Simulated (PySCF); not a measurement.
CH8GaN, neutral, multiplicity 1.

```xyz
11

Ga    -0.4832     0.1329     0.0000
H     -1.2659    -0.1221     1.3595
H     -1.2659    -0.1221    -1.3595
C      1.0031     1.4725     0.0000
H      0.5913     2.4956     0.0000
H      1.6429     1.3823    -0.8942
H      1.6429     1.3823     0.8942
N      0.7018    -1.7038     0.0000
H      1.3020    -1.7575    -0.8251
H      0.0997    -2.5291     0.0000
H      1.3020    -1.7575     0.8251
```

Coordinates come from a B3LYP-D3(BJ)/def2-SVP optimisation. The structure was generated by enumeration; whether it is a known compound was not checked.

Calculation: PySCF with PBE/pcSseg-1. Non-relativistic, no solvent.

Computed absolute GIAO shielding of each atom: isotropic value and principal components (ppm):
```
atom  σ(iso)     σ11     σ22     σ33   span
----  ------  ------  ------  ------  -----
Ga1   1376.3  1298.4  1382.4  1448.1  149.7
H2      26.5    20.4    22.7    36.3   15.9
H3      26.5    20.4    22.7    36.3   15.9
C4     187.2   178.6   187.9   195.3   16.7
H5      31.4    27.0    28.0    39.3   12.3
H6      31.5    27.2    28.9    38.3   11.1
H7      31.5    27.2    28.9    38.3   11.1
N8     233.6   221.1   237.4   242.4   21.3
H9      29.9    23.9    26.5    39.3   15.5
H10     29.6    23.0    25.6    40.2   17.2
H11     29.9    23.9    26.5    39.3   15.5
```
